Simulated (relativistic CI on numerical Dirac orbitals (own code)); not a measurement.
Cf²⁺ (5f10) in a crystal field

Calculated by Dirac-Coulomb-Breit CI, KLI orbitals optimised for each configuration, model QED (radiative potential, 1s self-energy scaled to tabulated hydrogen-like ionisation energies), valence Slater integrals scaled by 0.8, one configuration in a parametric crystal field (own radial code).

Field parameters in Wybourne normalisation; cubic f-shell fields have B⁴₄ = √(5/14) B⁴₀ and B⁶₄ = −√(7/2) B⁶₀. The field is a parameter set, without covalency.

S and J are read from ⟨S²⟩ = S(S + 1) and ⟨J²⟩ = J(J + 1) of each level; they are not fictitious spins.

D3d, B20 = 1150, B40 = -970, B43 = -360, B60 = -40, B63 = 1080, B66 = 490 cm⁻¹, the lowest 10 levels:

```tsv
E (cm⁻¹)	Degeneracy	Irrep	S	J
0.0	2	E	1.80	8.00
37.1	2	E	1.80	8.00
88.9	1	A1	1.80	8.00
125	1	A2	1.80	8.00
165	2	E	1.80	8.00
166	1	A2	1.80	8.00
186	1	A1	1.80	8.00
203	2	E	1.80	8.00
360	2	E	1.79	8.00
429	2	E	1.79	8.00
```

C2v, B20 = 850, B22 = 70, B40 = 40, B42 = 250, B44 = -590, B60 = 320, B62 = 440, B64 = -530, B66 = -520 cm⁻¹, the lowest 16 levels:

```
E (cm⁻¹)  Degeneracy     S     J
     0.0           1  1.80  8.00
    12.8           1  1.80  8.00
    49.4           1  1.80  8.00
    51.7           1  1.80  8.00
    64.2           1  1.80  8.00
     177           1  1.80  8.00
     195           1  1.80  8.00
     199           1  1.80  8.00
     204           1  1.80  8.00
     229           1  1.80  8.00
     237           1  1.80  8.00
     309           1  1.79  8.00
     309           1  1.79  8.00
     317           1  1.79  8.00
     325           1  1.79  8.00
     343           1  1.79  8.00
```

C2v, B20 = 70, B22 = 580, B40 = -30, B42 = 370, B44 = 920, B60 = 160, B62 = -580, B64 = 570, B66 = 770 cm⁻¹, the lowest 16 levels:

| E (cm⁻¹) | Degeneracy | S | J |
| --- | --- | --- | --- |
| 0.0 | 1 | 1.81 | 8.00 |
| 1.8 | 1 | 1.81 | 8.00 |
| 153 | 1 | 1.80 | 8.00 |
| 160 | 1 | 1.80 | 8.00 |
| 181 | 1 | 1.80 | 8.00 |
| 183 | 1 | 1.80 | 8.00 |
| 222 | 1 | 1.80 | 8.00 |
| 222 | 1 | 1.80 | 8.00 |
| 257 | 1 | 1.80 | 8.00 |
| 271 | 1 | 1.80 | 8.00 |
| 319 | 1 | 1.79 | 8.00 |
| 329 | 1 | 1.79 | 8.00 |
| 413 | 1 | 1.79 | 8.00 |
| 444 | 1 | 1.79 | 8.00 |
| 460 | 1 | 1.79 | 8.00 |
| 462 | 1 | 1.79 | 8.00 |

D3d, B20 = -1820, B40 = 60, B43 = -1970, B60 = 880, B63 = 430, B66 = -270 cm⁻¹, the lowest 16 levels:

```
E (cm⁻¹)  Degeneracy  Irrep     S     J
     0.0           1     A1  1.81  8.00
    20.2           2      E  1.81  8.00
    84.7           2      E  1.80  8.00
     139           1     A2  1.80  8.00
     277           1     A1  1.80  8.00
     305           2      E  1.80  8.00
     361           2      E  1.79  8.00
     367           2      E  1.79  8.00
     420           1     A2  1.79  8.00
     444           1     A1  1.79  8.00
     504           2      E  1.79  8.00
    9003           1     A2  1.90  6.96
    9026           2      E  1.91  6.97
    9077           2      E  1.91  6.99
    9111           1     A1  1.91  6.98
    9167           1     A2  1.91  6.99
```

Oh, B40 = 1980, B60 = 1100 cm⁻¹, the lowest 10 levels:

```json
{"E (cm⁻¹)": "0.0", "Degeneracy": "2", "Irrep": "E", "S": "1.81", "J": "7.99"}
{"E (cm⁻¹)": "31.9", "Degeneracy": "3", "Irrep": "T1", "S": "1.81", "J": "7.99"}
{"E (cm⁻¹)": "322", "Degeneracy": "1", "Irrep": "A1", "S": "1.80", "J": "7.99"}
{"E (cm⁻¹)": "433", "Degeneracy": "3", "Irrep": "T2", "S": "1.79", "J": "8.00"}
{"E (cm⁻¹)": "495", "Degeneracy": "3", "Irrep": "T1", "S": "1.79", "J": "8.00"}
{"E (cm⁻¹)": "623", "Degeneracy": "2", "Irrep": "E", "S": "1.79", "J": "8.00"}
{"E (cm⁻¹)": "797", "Degeneracy": "3", "Irrep": "T2", "S": "1.78", "J": "8.00"}
{"E (cm⁻¹)": "9078", "Degeneracy": "3", "Irrep": "T1", "S": "1.86", "J": "6.76"}
{"E (cm⁻¹)": "9213", "Degeneracy": "3", "Irrep": "T2", "S": "1.90", "J": "6.94"}
{"E (cm⁻¹)": "9342", "Degeneracy": "2", "Irrep": "E", "S": "1.90", "J": "6.93"}
```

The next free-ion level lies 8941 cm⁻¹ above the lowest; the field splits the ground level into components whose J stays near 8 as long as their spread is small against that gap.

Levels of this model without a field, named by their leading LS term (the scale mimics covalency, so terms lie below those of the real free ion): 5I_8 0, 5I_7 8941, 3G_5 9980, 5I_6 11698, 3D_2 12105, 5F_4 15895, 5I_5 16424, 5F_4 16721 cm⁻¹.
